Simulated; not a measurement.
A geometry optimisation was started from the structure below. CH4Si2, drawn as [C]1[SiH2][SiH2]1.

```xyz
7

Si     1.1307     0.1100    -0.0698
Si    -1.1287    -0.1456    -0.0092
C      0.0331    -0.6166    -1.3685
H      1.4739     1.5320    -0.2191
H      1.7708    -0.8368     0.8554
H     -1.7883     1.1629    -0.1317
H     -1.4914    -1.2059     0.9429
```
Charge 0, spin multiplicity 1.

Calculation: PBE-D3(BJ)/def2-TZVP, restricted.

After 22 energy evaluations the energy has fallen by 61.2 kcal/mol and it rearranges, SMILES [SiH2]=C=[SiH2]. Against the intended bonding: No longer counted as bonds: Si1–Si2 (2.27 → 3.38 Å). The end point (D2d): minimum.

Final geometry:
Bond lengths (Å): Si1–C3 1.688, Si1–H4 1.491, Si1–H5 1.491, Si2–C3 1.688, Si2–H6 1.491, Si2–H7 1.491; angles (°): C3–Si1–H4 123.4, C3–Si1–H5 123.4, H4–Si1–H5 113.2, C3–Si2–H6 123.4, C3–Si2–H7 123.4, H6–Si2–H7 113.2, Si1–C3–Si2 179.9.

Another start of this set ends 29.0 kcal/mol lower at this level (bonds 1 C–H, 2 C–Si, 4 H–Si, 1 Si–Si; Cs). Bonds are judged by distance (1.2 times the sum of covalent radii, 1.32 for bridging hydrogen, 1.5 where pieces are held stiffly; atoms across a flat four-ring of two O, N, S or halogen bridges, and doubly bridged s-block atoms, are not joined).
